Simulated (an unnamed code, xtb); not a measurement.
Ranking isomers of C3H8BCl

6 gas-phase structures of C3H8BCl, from a drawn sample of its isomers (lower ones may exist). Each was relaxed with GFN2-xTB; where two conformers were screened, the lower at r2SCAN-D4/def2-SVP is listed:

A. `B[C@@H](C)CCl`, a singlet
B. a singlet given by its coordinates
C. `B[C@@H](Cl)CC`, a singlet
D. a singlet given by its coordinates
E. `BC[C@@H](C)Cl`, a singlet
F. `BCCCCl`, a singlet

B (Å):

```xyz
13

C     0.5066    0.7683    0.0811
C     1.9463    1.2129    0.1508
C     0.2772   -0.5634    0.7513
B    -0.5001    1.3566   -0.9755
Cl   -0.5689    2.0451    0.8644
H    -1.4818    0.7606   -1.2204
H    -0.1303    2.1962   -1.7077
H     2.3369    1.1695    1.1684
H     2.0655    2.2237   -0.2303
H     2.5401    0.5444   -0.4715
H     0.7799   -1.3308    0.1636
H     0.6851   -0.5854    1.7628
H    -0.7811   -0.8075    0.7920
```

Close contacts (Å): C1–C2 1.51, C1–C3 1.51, C1–B4 1.57, C1–Cl5 1.84, B4–Cl5 1.97, C2–H8 1.09, C2–H9 1.09, C2–H10 1.09, C3–H11 1.09, C3–H12 1.09, C3–H13 1.09, B4–H6 1.17, B4–H7 1.17.

D (Å):

```xyz
13

C    -0.2570   -1.4184    1.3523
C     0.8878   -0.9554    0.4839
C     0.3269   -0.1761   -0.7036
B    -0.9794   -2.8038    1.1967
Cl    0.2915   -2.5251    2.6786
H    -0.5426   -3.5876    0.4390
H    -2.0655   -2.9339    1.6208
H    -0.7680   -0.5824    1.8255
H     1.4473   -1.8185    0.1185
H     1.5745   -0.3170    1.0482
H    -0.3551   -0.8029   -1.2724
H    -0.2172    0.7021   -0.3632
H     1.1328    0.1488   -1.3564
```

Close contacts (Å): C1–C2 1.51, C1–B4 1.57, C1–Cl5 1.81, C2–C3 1.53, B4–Cl5 1.97, C1–H8 1.09, C2–H9 1.09, C2–H10 1.09, C3–H11 1.09, C3–H12 1.09, C3–H13 1.09, B4–H6 1.17, B4–H7 1.17.

Which do you expect lowest at r2SCAN-D4/def2-SVP, and how would the others follow?

Calculated order at r2SCAN-D4/def2-SVP: B (0.0), E (3.8), D (4.7), F (7.0), C (7.9), A (7.9) kcal/mol. Less than 1 kcal/mol parts E and D; F and C; C and A, so the order within those pairs means little.

Energies above the lowest of each column, in kcal/mol; the last columns are at B3LYP-D3(BJ)/def2-SVP geometries:

```tsv
structure	GFN2-xTB	HF/STO-3G	r2SCAN-D4/def2-SVP	B3LYP-D3(BJ)/def2-SVP	CCSD(T)/def2-SVP + ΔMP2/def2-TZVPP
B	0.0	3.8	0.0	0.0	0.0
E	7.4	0.0	3.8	4.7	5.0
D	3.8	7.2	4.7	3.8	3.5
F	11.0	2.0	7.0	7.1	7.9
C	11.0	2.2	7.9	8.1	8.8
A	12.1	3.2	7.9	8.0	8.2
```

CCSD(T)/def2-SVP + ΔMP2/def2-TZVPP puts B lowest; HF/STO-3G picks E. CCSD(T)/def2-SVP + ΔMP2/def2-TZVPP orders those it was run on as B (0.0), D (3.5), E (5.0), F (7.9), A (8.2), C (8.8) kcal/mol. Less than 1 kcal/mol parts F and A; A and C, so the order within those pairs means little. Flexible structures stand in one conformer each, not always the lowest. ΔMP2 is the change of the MP2 energy from the smaller to the larger basis.

Over these structures GFN2-xTB departs from r2SCAN-D4/def2-SVP by 1.9 kcal/mol on average once a common shift is removed. The r2SCAN-D4/def2-SVP energy: about 1.4 s on a shared host (unnamed code).

Hardware used for the timed runs behind this: 2 threads of Intel Xeon 6975P-C (Granite Rapids). The machines were shared, and the unnamed code was a development build.
